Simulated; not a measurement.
Ce IV, 55 electrons, occupied as [Kr] 4d10 4f1 5s2 5p5 6p1 (not the ground configuration).

Method: scalar-relativistic Kohn-Sham, PBEsol, spin-unpolarised, spherical densities, point nucleus; computed with a radial shooting solver on a logarithmic mesh with Libxc functionals.

Energy parts (hartree):
part                       energy
total                  -8854.6205
kinetic                 9385.0132
electron-nucleus      -21392.7700
Hartree                 3357.9933
exchange-correlation    -204.8570

Orbitals (lengths in bohr, moments of r in powers of bohr; r(90%) holds 90 % of the orbital's charge):
orbital  occ.  eigenvalue (hartree)      <r^2>  r(90%)      <r^4>      <r>
1s          2             -1480.398  0.0008212  0.0443  1.777e-06  0.02458
2s          2             -237.9901    0.01307   0.163  0.0002933   0.1052
2p          6             -213.2892    0.01042   0.150  0.0002146  0.09238
3s          2             -52.11475    0.08879   0.409    0.01193   0.2788
3p          6             -44.26007    0.08880   0.415    0.01246   0.2768
3d         10             -33.09756    0.07583   0.397    0.01034   0.2536
4s          2             -11.42023     0.4581   0.915     0.3051   0.6373
4p          6              -8.85493     0.5174   0.981     0.4001   0.6747
4d         10              -5.16271     0.6406    1.12     0.6656   0.7434
4f          1              -1.28056      1.329    1.73      4.084    1.026
5s          2              -2.54175      2.457    2.11      8.679    1.482
5p          5              -1.87049      3.163    2.41      14.70    1.678
6p          1              -0.67751      16.07    5.34      355.8    3.806

The highest occupied level is 6p at -18.436 eV. Summed over all electrons, <r^2> = 50.11 bohr^2, which gives a Langevin (diamagnetic) susceptibility term of -39.7 x 10^-6 cm^3/mol.

Time and hardware: the calculation behind this took 0.16 s on one thread (processor not recorded).
